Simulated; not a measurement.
CH5BBrN, closed shell: a nudged elastic band.

Input (in.yaml):

```yaml
crystal:
  periodic: [false, false, false]
  atoms:
    - {symbol: B, position_ang: [-0.755385, -1.050602, 0.291860]}
    - {symbol: Br, position_ang: [-0.940505, -2.911402, -0.202083]}
    - {symbol: N, position_ang: [0.226944, -0.286097, -0.299775]}
    - {symbol: C, position_ang: [0.486522, 1.110995, -0.034769]}
    - {symbol: H, position_ang: [0.836175, -0.709607, -0.983467]}
    - {symbol: H, position_ang: [-1.501315, -0.601613, 1.104192]}
    - {symbol: H, position_ang: [-0.220238, 1.471121, 0.712189]}
    - {symbol: H, position_ang: [1.499072, 1.261340, 0.350200]}
    - {symbol: H, position_ang: [0.368729, 1.715766, -0.938347]}
basis:
  gaussian: {orbitals: def2-SVP}
hamiltonian: {xc: pbe0, dispersion: d4}
neb:
  images: 5
  climbing: true
  max_iterations: 40
  initial_path: idpp
  final_atoms:
    - {symbol: B, position_ang: [-1.317845, -0.390323, 1.011797]}
    - {symbol: Br, position_ang: [0.730263, -2.443481, -1.486001]}
    - {symbol: N, position_ang: [-0.423876, 0.263411, 0.460774]}
    - {symbol: C, position_ang: [0.558676, 1.096253, -0.104548]}
    - {symbol: H, position_ang: [0.116039, -1.474402, -0.616683]}
    - {symbol: H, position_ang: [-2.155710, -1.033242, 1.517638]}
    - {symbol: H, position_ang: [0.502785, 2.101596, 0.321213]}
    - {symbol: H, position_ang: [1.561616, 0.702708, 0.083095]}
    - {symbol: H, position_ang: [0.428052, 1.177379, -1.187285]}
```

Launched with

```bash
dft run in.yaml --threads 4 --pin off --events-out ev --progress --plain --max-ram 9574MiB
```

Output of the program:

```
Functional definition: PBE0
  name "PBE0"
  cite "Adamo & Barone, J. Chem. Phys. 110, 6158 (1999) doi:10.1063/1.478522"
  cite "Perdew, Burke & Ernzerhof, Phys. Rev. Lett. 77, 3865 (1996) doi:10.1103/PhysRevLett.77.3865"
  parent pbe
  parameter a = 0.25
  parameter kappa = 0.804
  parameter beta = 0.06672455060314922
  exchange = (1 - a)*pbe_x(kappa = kappa, mu = beta*pi^2/3) + a*exact_x
  correlation = pbe_c(beta = beta)
1095 factors; integrals over basis functions are off by at most 2.8e-4 eV
mean field evaluation 1: about -73305.5347 eV, gradient 4.5e1 eV
mean field evaluation 2: about -73300.5299 eV, gradient 6.4e1 eV
mean field evaluation 4: about -73310.2045 eV, gradient 2.5e0 eV
mean field evaluation 8: about -73310.2581 eV, gradient 2.2e-1 eV
mean field evaluation 16: about -73310.2582 eV, gradient 1.2e-5 eV
mean field -73310.25821584 eV, -2694.1022979542 hartree, gradient 1.2e-5 eV, S^2 0.000000; 0 other end points of the search recorded, 0 dependent functions left out
the calculation of the forces begins
reference -73310.25824137 eV, -2694.1022988924 hartree; 29, 29 occupied and 70, 70 virtual orbitals, 1095 factors
1097 factors; integrals over basis functions are off by at most 5.9e-4 eV
mean field evaluation 32: about -73308.0708 eV, gradient 4.4e-5 eV
mean field -73308.07081400 eV, -2694.0219124194 hartree, gradient 4.4e-5 eV, S^2 0.000000; 0 other end points of the search recorded, 0 dependent functions left out
the calculation of the forces begins
reference -73308.07084229 eV, -2694.0219134591 hartree; 29, 29 occupied and 70, 70 virtual orbitals, 1097 factors
WARN: NEB end point (image 0): max|allowed force component| = 4.046e-1 eV/Å (the criterion of neb.relax_end_points is 1.000e-2). That is over neb.f_tol: it is no minimum, so the barrier can be far off. Relax it first
WARN: NEB end point (image 6): max|allowed force component| = 4.574e-1 eV/Å (the criterion of neb.relax_end_points is 1.000e-2). That is over neb.f_tol: it is no minimum, so the barrier can be far off. Relax it first
1095 factors; integrals over basis functions are off by at most 3.6e-4 eV
mean field -73309.17209473 eV, -2694.0623837399 hartree, gradient 6.1e-5 eV, S^2 0.000000; 0 other end points of the search recorded, 0 dependent functions left out
the calculation of the forces begins
reference -73309.17212114 eV, -2694.0623847103 hartree; 29, 29 occupied and 70, 70 virtual orbitals, 1095 factors
1095 factors; integrals over basis functions are off by at most 5.2e-4 eV
mean field evaluation 64: about -73307.1896 eV, gradient 5.4e-5 eV
mean field -73307.18957270 eV, -2693.9895273991 hartree, gradient 5.4e-5 eV, S^2 0.000000; 0 other end points of the search recorded, 0 dependent functions left out
the calculation of the forces begins
reference -73307.18959944 eV, -2693.9895283817 hartree; 29, 29 occupied and 70, 70 virtual orbitals, 1095 factors
1095 factors; integrals over basis functions are off by at most 1.1e-3 eV
mean field -73305.99468124 eV, -2693.9456159478 hartree, gradient 4.2e-5 eV, S^2 0.000000; 0 other end points of the search recorded, 0 dependent functions left out
the calculation of the forces begins
reference -73305.99470887 eV, -2693.9456169630 hartree; 29, 29 occupied and 70, 70 virtual orbitals, 1095 factors
1096 factors; integrals over basis functions are off by at most 1.5e-3 eV
mean field evaluation 96: about -73306.6382 eV, gradient 4.1e-5 eV
mean field -73306.63816961 eV, -2693.9692637091 hartree, gradient 4.1e-5 eV, S^2 0.000000; 0 other end points of the search recorded, 0 dependent functions left out
the calculation of the forces begins
reference -73306.63819786 eV, -2693.9692647474 hartree; 29, 29 occupied and 70, 70 virtual orbitals, 1096 factors
1097 factors; integrals over basis functions are off by at most 1.0e-3 eV
mean field -73307.62270725 eV, -2694.0054448002 hartree, gradient 2.4e-5 eV, S^2 0.000000; 0 other end points of the search recorded, 0 dependent functions left out
the calculation of the forces begins
reference -73307.62273556 eV, -2694.0054458406 hartree; 29, 29 occupied and 70, 70 virtual orbitals, 1097 factors
NEB iter   1: max|band force component| = 3.794e0 eV/Å  barrier→ = 4.2526 eV  barrier← = 2.0665 eV  Δτ_max = 0.2000 Å  (185 SCF iters)
NEB iter   2: max|band force component| = 2.271e0 eV/Å  barrier→ = 3.0010 eV  barrier← = 0.8149 eV  Δτ_max = 0.2000 Å  (152 SCF iters)
NEB iter   3: max|band force component| = 3.930e0 eV/Å  barrier→ = 2.6470 eV  barrier← = 0.4610 eV  Δτ_max = 0.0983 Å  (149 SCF iters)
NEB iter   4: max|band force component| = 8.868e-1 eV/Å  barrier→ = 2.6271 eV  barrier← = 0.4410 eV  Δτ_max = 0.0814 Å  (150 SCF iters)
NEB iter   5: max|band force component| = 9.996e-1 eV/Å  barrier→ = 2.5617 eV  barrier← = 0.3756 eV  CI = image 3  Δτ_max = 0.2000 Å  (152 SCF iters)
NEB iter   6: max|band force component| = 3.997e-1 eV/Å  barrier→ = 2.8038 eV  barrier← = 0.6177 eV  CI = image 3  Δτ_max = 0.1207 Å  (143 SCF iters)
NEB iter   7: max|band force component| = 2.345e-1 eV/Å  barrier→ = 2.8030 eV  barrier← = 0.6169 eV  CI = image 3  Δτ_max = 0.0344 Å  (140 SCF iters)
NEB iter   8: max|band force component| = 1.217e-1 eV/Å  barrier→ = 2.7931 eV  barrier← = 0.6071 eV  CI = image 3  Δτ_max = 0.0227 Å  (138 SCF iters)
NEB iter   9: max|band force component| = 3.823e-2 eV/Å  barrier→ = 2.7918 eV  barrier← = 0.6057 eV  CI = image 3  CI's point: of a kind that is not told: the force calls were inconclusive, a negative curvature could not be distinguished from the path's own, the only one lies far off the path, or fixed occupations may fill a level only in part  Δτ_max = 0.0000 Å  (963 SCF iters)
Total energy: -73307.59734783 eV, -2694.0045128584 hartree
Atom 0 at    -0.995974    -0.830865     0.575083 Å, force     0.000898     0.047383     0.016133 eV/Å
Atom 1 at     0.130115    -2.695276    -1.052783 Å, force     0.014801    -0.007652    -0.015448 eV/Å
Atom 2 at    -0.128319    -0.007797     0.108917 Å, force     0.000937    -0.029704    -0.012131 eV/Å
Atom 3 at     0.507794     1.259246    -0.001777 Å, force    -0.000402    -0.009999    -0.002119 eV/Å
Atom 4 at     0.276527    -1.092891    -0.621108 Å, force    -0.006395     0.001557     0.005671 eV/Å
Atom 5 at    -1.856129    -1.446653     1.107038 Å, force    -0.009938    -0.010855     0.004959 eV/Å
Atom 6 at     0.047543     2.003516     0.665184 Å, force    -0.003553     0.002646     0.003711 eV/Å
Atom 7 at     1.575592     1.177291     0.255019 Å, force     0.001145     0.003841    -0.001111 eV/Å
Atom 8 at     0.442850     1.633329    -1.035572 Å, force     0.002506     0.002782     0.000335 eV/Å
Dipole moment:    -0.108999     0.856160     0.392998 e Å

[the SCF lines of later steps are left out]
```

The run took about 100 s on 4 CPU threads of an Arm Neoverse V1 (shared host).
